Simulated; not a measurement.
Results of a calculation; reference values are marked as such.
Species: Po51+. Configuration: [Ar] 3d10 4s2 4p3.

Code: a radial shooting solver on a logarithmic mesh with Libxc functionals. Model: non-relativistic Kohn-Sham, LDA (Slater exchange, Perdew-Wang correlation), spin-polarised, spherical densities, point nucleus; open shells are filled with parallel spins first (spin-orbit coupling, left out, can overturn this in heavy ions); relativity is left out, which matters for an element this heavy.

Energy parts (eV):
part                       energy
total                  -509920.00
kinetic                 509831.92
electron-nucleus      -1108109.28
Hartree                  95410.81
exchange-correlation     -7053.45

Orbitals (lengths in bohr, moments of r in powers of bohr):
| orbital | occ. | eigenvalue (eV) | <1/r> |
|---|---|---|---|
| 1s up | 1 | -85762.11 | 83.40 |
| 1s down | 1 | -85758.37 | 83.41 |
| 2s up | 1 | -16784.31 | 19.73 |
| 2s down | 1 | -16782.03 | 19.73 |
| 2p up | 3 | -16290.79 | 19.76 |
| 2p down | 3 | -16287.61 | 19.76 |
| 3s up | 1 | -5964.267 | 7.855 |
| 3s down | 1 | -5960.316 | 7.859 |
| 3p up | 3 | -5735.687 | 7.814 |
| 3p down | 3 | -5731.581 | 7.817 |
| 3d up | 5 | -5316.873 | 7.735 |
| 3d down | 5 | -5313.325 | 7.737 |
| 4s up | 1 | -2970.609 | 4.022 |
| 4s down | 1 | -2955.285 | 4.021 |
| 4p up | 3 | -2868.563 | 3.977 |
| 4p down | 0 | -2853.345 | 3.977 |
| 4d up | 0 | -2689.583 | 3.883 |
| 4d down | 0 | -2675.248 | 3.888 |
| 5s up | 0 | -1774.007 | 2.448 |
| 5s down | 0 | -1767.441 | 2.439 |

The highest occupied level is 4p up at -2868.6 eV. Summed over all electrons, <r^2> = 1.328 bohr^2, which gives a Langevin (diamagnetic) susceptibility term of -1.05 x 10^-6 cm^3/mol. For comparison, the ionisation energy in NIST's Atomic Spectra Database is 2938 eV (theoretical). In exact Kohn-Sham theory the highest level is minus the ionisation energy; the functional's error, spin-orbit coupling or QED terms that a run lacks, the filling of open shells and the uncertainty of a tabulated value can all part the two.

Timing: the run behind this needed 0.18 s of wall time on one thread (processor not recorded).
